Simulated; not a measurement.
Am, 95 electrons, occupied as [Rn] 5f7 7s2.

Method: scalar-relativistic Kohn-Sham, BLYP, spin-unpolarised, spherical densities, finite nucleus; Fermi nuclear charge, rms radius 5.9048 fm; computed with a radial shooting solver on a logarithmic mesh with Libxc functionals.

Energy parts (hartree):
part                       energy
total                 -30367.3890
kinetic                36159.0033
electron-nucleus      -77281.3614
Hartree                11256.3987
exchange-correlation    -501.4295

Orbitals (lengths in bohr, moments of r in powers of bohr; <r^-3> diverges for s and p1/2; r(max) is where P^2 peaks):
orbital  occ.  eigenvalue (hartree)   <1/r>  <r^-3>    r(max)      <r>
1s          2             -4608.722   130.0       -  0.007663  0.01301
2s          2             -872.5109   30.67       -   0.04596  0.05460
2p          6             -717.0430   25.17   54520   0.03962  0.05131
3s          2             -222.5470   11.27       -    0.1303   0.1409
3p          6             -179.7022   9.738   13390    0.1339   0.1459
3d         10             -144.2175   9.001    1444    0.1096   0.1329
4s          2             -57.71788   4.932       -    0.2896   0.3041
4p          6             -43.73333   4.304    3581    0.3111   0.3288
4d         10             -30.25001   3.888   354.4    0.3138   0.3406
4f         14             -16.18999   3.548   80.32    0.2708   0.3338
5s          2             -12.94589   2.250       -    0.5966   0.6262
5p          6              -8.54712   1.932   880.1    0.6644   0.7064
5d         10              -4.07699   1.611   71.78    0.7467   0.8242
5f          7              -0.08528   1.006   7.148    0.9569    1.370
6s          2              -1.85543  0.9529       -     1.264    1.386
6p          6              -0.83283  0.7394   132.3     1.527    1.747
6d          0              -0.03927  0.3567   2.797     2.475    3.781
7s          2              -0.13871  0.3065       -     3.411    4.077
7p          0              -0.03128  0.1882   6.013     5.254    6.627

The highest occupied level is 5f at -2.321 eV. Summed over all electrons, <r^2> = 96.43 bohr^2, which gives a Langevin (diamagnetic) susceptibility term of -76.4 x 10^-6 cm^3/mol.

Run time: the run behind this needed 0.26 s of wall time on one thread (processor not recorded).
